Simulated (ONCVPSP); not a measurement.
PBEsol ONCV dataset for americium, fully relativistic all-electron reference.

Input for ONCVPSP 4.0.1:

```
# ATOM AND REFERENCE CONFIGURATION
# atsym  z   nc   nv     iexc    psfile
  Am 95.00   15    2  -116133      upf
#
#   n    l    f
    1    0    2.00
    2    0    2.00
    2    1    6.00
    3    0    2.00
    3    1    6.00
    3    2   10.00
    4    0    2.00
    4    1    6.00
    4    2   10.00
    4    3   14.00
    5    0    2.00
    5    1    6.00
    5    2   10.00
    6    0    2.00
    6    1    6.00
    5    3    7.00
    7    0    2.00
#
# PSEUDOPOTENTIAL AND OPTIMIZATION
# lmax
    3
#
#   l,   rc,      ep,       ncon, nbas, qcut
    0    3.25    0.00    5    8    1.60
    1    3.10    0.05    4    9    3.00
    2    2.95    0.08    3    6    3.80
    3    1.75    0.00    3    8    9.10
#
# LOCAL POTENTIAL
# lloc, lpopt,  rc(5),   dvloc0
    4    5    1.50    0.00
#
# VANDERBILT-KLEINMAN-BYLANDER PROJECTORs
# l, nproj, debl
    0    2    2.60
    1    3    3.70
    2    2    2.20
    3    1    1.70
#
# MODEL CORE CHARGE
# icmod, fcfact, rcfact
    1    0.25    0.00
#
# LOG DERIVATIVE ANALYSIS
# epsh1, epsh2, depsh
   -2.00    5.00    0.02
#
# OUTPUT GRID
# rlmax, drl
    6.00    0.01
#
# TEST CONFIGURATIONS
# ncnf
    4
# nvcnf
#   n    l    f
    2
    5    3    7.00
    7    0    1.00
#
    2
    5    3    7.00
    7    0    0.00
#
    2
    5    3    6.00
    7    0    0.00
#
    3
    5    3    7.00
    7    0    1.00
    7    1    1.00
#
```

Command:

```bash
oncvpspr.x < Am.dat > Am.out
```

Resulting log (shortened: citation, most of the input echo, consistency checks and plot data are left out):

```
[... start of the log left out ...]
 for l=   0

    Fraction of norm inside rc  0.178182
    Optimizing pswf for qcut=   1.60 a_B^-1,  ecut=   1.28 Ha
    Residual kinetic energy error=  6.44D-01 Ha

    Energy error per electron        Cutoff
         Ha          eV             Ha
         0.01000     0.27211        6.41
         0.00100     0.02721       16.19
         0.00010     0.00272       21.46
         0.00001     0.00027       23.96

   Wellstate for l =  1  n =  7 kap= -2
     eigenvalue =   0.0500
     asymptotic potential =   0.5500
     half-point radius =  7.3788

   Wellstate for l =  1  n = 10 kap= -2
     eigenvalue =   3.7500
     asymptotic potential =   4.2500
     half-point radius =  5.0223

   Wellstate for l =  1  n = 12 kap= -2
     eigenvalue =   7.4500
     asymptotic potential =   7.9500
     half-point radius =  5.0029

Calculating optimized projector #   1

 for l=   1

    Fraction of norm inside rc  0.114968
    Optimizing pswf for qcut=   3.00 a_B^-1,  ecut=   4.49 Ha

optimize: ERROR ps0norm > uunorm, code will stop
```

The run stopped because the continuity conditions at rc already need more norm inside rc than the all-electron wave has, so norm conservation cannot be met.

The run took about 1.4 s on one core of a shared server CPU.
